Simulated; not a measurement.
Species: Nb+. Configuration: [Kr] 4d4. Method: Dirac Kohn-Sham, BLYP, spin-unpolarised, spherical densities, finite nucleus; open shells fill j = l - 1/2 first; Fermi nuclear charge, rms radius 4.324 fm; computed with a radial shooting solver on a logarithmic mesh with Libxc functionals.

X-ray form factor f0, the Fourier transform of the density (f0(0) = 40):

sin(theta)/lambda (1/angstrom),f0 (electrons)
0.05,39.287
0.1,37.425
0.15,34.976
0.2,32.401
0.25,29.950
0.3,27.732
0.4,24.085
0.5,21.331
0.6,19.143
0.8,15.522
1,12.432
1.25,9.459
1.5,7.542
2,5.691

Run time: the calculation behind this needed 0.1 s of wall time on one thread (processor not recorded).
